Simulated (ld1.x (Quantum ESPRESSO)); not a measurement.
LDA (PZ) ultrasoft dataset for americium (Am), scalar-relativistic all-electron reference.

- Element: Am (Z = 95)
- Generator: ld1.x (Quantum ESPRESSO) 7.5
- Type: ultrasoft
- Functional: LDA (PZ)
- Relativity: scalar-relativistic
- Frozen core: [Rn]
- Valence charge: 9
- Reference configuration: 5f6 6d1 7s2 7p0
- Partial waves: 7s (bound): rcut 2.90, rcutus 3.10 bohr; 7s channel at 4.5 Ry: rcut 2.90, rcutus 3.10 bohr; 7p (bound, empty): rcut 3.35, rcutus 4.55 bohr; 7p channel at 2.3 Ry: rcut 3.35, rcutus 4.55 bohr; 6d (bound): rcut 2.60, rcutus 2.75 bohr; 6d channel at 0.3 Ry: rcut 2.60, rcutus 2.75 bohr; 5f (bound): rcut 1.00, rcutus 1.35 bohr; 5f channel at 1.55 Ry: rcut 1.00, rcutus 1.35 bohr
- Local potential: all-electron potential smoothed inside 3.05 bohr (lloc = -1)
- Core correction: none
- Augmentation charge: PSQ, inside the norm-conserving radii

All-electron outer shells of the reference configuration (LDA (PZ), scalar-relativistic, ld1.x):

| shell | level (eV) | outermost node (bohr) | outermost maximum (bohr) |
| --- | --- | --- | --- |
| 6s | -54.25 | 0.73 | 1.26 |
| 6p | -25.48 | 0.83 | 1.50 |
| 5f | -6.12 | 0.41 | 0.95 |
| 7s | -4.63 | 1.64 | 3.27 |
| 6d | -2.27 | 1.00 | 2.30 |
| 7p | -1.19 | 2.09 | 4.81 |

**Question.** Does the generator finish with these settings?

**Answer.** No. ld1.x (Quantum ESPRESSO) 7.5 stopped with "compute_chi: n is too large": near the origin the numerical χ = (ε − T − V_loc)φ did not join its small-r series within 0.05 bohr.

Cost: the run behind this lasted 0.23 s of wall time on one thread (processor not recorded).
